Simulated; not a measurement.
## Relative stability

The two ends of one reaction step of CH6O2Si, singlet (PBE0-D4/def2-TZVP).

A:

| atom | x (Å) | y (Å) | z (Å) |
| --- | --- | --- | --- |
| Si1 | -0.2616 | 0.5106 | 0.0837 |
| C2 | 0.8344 | -0.8964 | 0.5841 |
| H3 | -0.3655 | 1.5630 | 1.1243 |
| O4 | -1.8268 | 0.0501 | -0.1390 |
| O5 | 0.4092 | 1.1142 | -1.2941 |
| H6 | 0.4602 | -1.3763 | 1.4912 |
| H7 | 0.8883 | -1.6498 | -0.2065 |
| H8 | 1.8504 | -0.5435 | 0.7760 |
| H9 | -1.9942 | -0.6695 | -0.7496 |
| H10 | 0.0055 | 1.8976 | -1.6703 |

B:

```xyz
10
angstrom
Si -1.4084 1.3741 -0.4456
C 1.1842 -0.6978 1.1344
H 1.2259 0.2997 1.5732
O -2.2067 -0.0596 -0.3773
O -0.4509 1.0873 -1.7753
H 0.2080 -1.1392 1.3336
H 1.3400 -0.6291 0.0578
H 1.9629 -1.3186 1.5771
H -1.9865 -0.7216 -1.0420
H 0.1317 1.8047 -2.0358
```

Basis: def2-TZVPP; cores frozen in the correlated methods. B3LYP uses VWN-RPA correlation.

Which structure is lower at CCSD(T), and by how much? (To be estimated.)

The calculation gives: A, by 125.0 kJ/mol (electronic energy, against the other). By their contacts, A is CH₆O₂Si ([CH3][SiH]([OH])[OH]) and B is a complex of SiH₂O₂ ([OH][Si][OH]) + CH₄.

All methods give the same order:

```
      method  E(B) − E(A) (kJ/mol)
       SPW92                 136.6
      PBE-D4                 114.7
     BLYP-D4                  99.3
   r2SCAN-D4                 137.9
      B97M-V                 123.9
     PBE0-D4                 132.8
    B3LYP-D4                 115.8
  r2SCAN0-D4                 146.0
    BHLYP-D4                 133.7
CAM-B3LYP-D4                 125.2
     wB97X-V                 134.5
     wB97M-V                 118.8
      B2PLYP                 121.4
    PBE-QIDH                 145.3
  RPA on PBE                 112.5
          HF                 134.0
         MP2                 137.0
        CCSD                 126.7
     CCSD(T)                 125.0
```

No T1 diagnostic of these runs exceeds 0.014.

Labels in which every atom is bracketed show which atoms are joined, not bond orders.

For scale, one of the runs: CCSD(T)/def2-TZVPP, 219 basis functions, launched by `dft run in.yaml --threads 4 --pin off --events-out ev --progress --plain --max-ram 9574MiB`. The run took 64 s on 4 CPU threads of an Arm Neoverse V1 (shared host), with 3.4 GiB of host memory at its peak.
